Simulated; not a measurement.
`CBCN` + `CN(C)[Si]N` → `NBCN` + `C[Si]N(C)C`  (redistribution)

Calculated with an electronic-structure code (gas phase, PBE0-D4/def2-TZVP geometries, no zero-point term in ΔE). CBS: MP2 limit from def2 TZ/QZ plus the TZ coupled-cluster correction, frozen cores. One conformer a species, not always the lowest.

`CBCN`:

Z-matrix (Å, degrees):
```
C
B 1 1.557
H 1 1.093 2 115.2
H 1 1.100 2 107.2 3 -119.7
H 1 1.094 2 112.2 3 125.9
C 2 1.555 1 121.9 3 6.6
H 2 1.205 1 118.9 3 -171.7
N 6 1.451 2 116.5 1 166.8
H 6 1.099 2 109.3 1 41.5
H 6 1.114 2 102.1 1 -67.8
H 8 1.011 6 110.9 2 41.7
H 8 1.011 6 112.2 2 162.3
```

`CN(C)[Si]N`:

```xyz
13

C     0.981    0.499    0.494
N    -0.226    0.232   -0.245
C    -0.774    1.424   -0.853
Si   -1.086   -1.246   -0.475
N    -0.190   -2.358    0.481
H     0.787    1.120    1.378
H     1.459   -0.423    0.826
H     1.707    1.035   -0.130
H    -1.682    1.176   -1.409
H    -1.034    2.178   -0.098
H    -0.060    1.882   -1.550
H     0.597   -2.197    1.090
H    -0.479   -3.322    0.492
```

`NBCN`:

Z-matrix (Å, degrees):
```
C
B 1 1.576
N 1 1.459 2 113.3
H 1 1.100 2 105.8 3 -118.0
H 1 1.105 2 110.1 3 129.0
N 2 1.391 1 120.9 3 -162.4
H 2 1.200 1 121.3 3 18.4
H 3 1.011 1 110.9 2 53.9
H 3 1.012 1 111.4 2 173.0
H 6 1.007 2 123.5 1 1.5
H 6 1.005 2 123.0 1 -177.1
```

`C[Si]N(C)C`:

```xyz
14

C    -1.424    0.996   -1.535
Si    0.164    1.505   -0.609
N     0.489    0.093    0.316
C    -0.236   -1.155    0.387
C     1.653    0.087    1.178
H    -1.266    0.123   -2.177
H    -2.247    0.762   -0.850
H    -1.750    1.821   -2.173
H    -1.107   -1.141   -0.264
H    -0.573   -1.352    1.412
H     0.404   -1.995    0.087
H     1.368   -0.070    2.226
H     2.348   -0.714    0.898
H     2.177    1.042    1.102
```

```json
{"species": "`CBCN`", "CCSD(T)/CBS(def2) energy (Eh)": "-160.40477"}
{"species": "`CN(C)[Si]N`", "CCSD(T)/CBS(def2) energy (Eh)": "-479.42289"}
{"species": "`NBCN`", "CCSD(T)/CBS(def2) energy (Eh)": "-176.50124"}
{"species": "`C[Si]N(C)C`", "CCSD(T)/CBS(def2) energy (Eh)": "-463.33839"}
```

(1) Work out ΔE.

Largest T1 diagnostic among the species: 0.014.

## Answers

(1) ΔE = (-176.50124) + (-463.33839) − (-160.40477) − (-479.42289) = -0.01197 Eh = -0.33 eV.

At CCSD(T), def2-SVP lies −0.20 eV from the extrapolated value and def2-TZVPP −0.03 eV. In def2-TZVPP, CCSD(T) changes the Hartree–Fock value by −0.14 eV (the triples alone add −0.03 eV) and MP2 changes it by −0.12 eV.

Wall times of runs on species here (11 to 14 atoms): PBE0-D4/def2-TZVPP single point (4 runs), 3.4 to 4 s each; CCSD(T)/def2-SVP single point (4 runs), 4.9 to 9 s each; PBE0-D4/def2-TZVP relaxation (4 runs), 20 to 65 s each; PBE0-D4/def2-TZVP vibrational analysis (4 runs), 2.8 to 3.4 min each; CCSD(T)/def2-TZVPP single point (4 runs), 80 s to 8.6 min each. They ran on 2 to 4 threads of various Arm Neoverse and Intel Xeon processors. The hosts were shared, so the times are rough. The program was a development build.
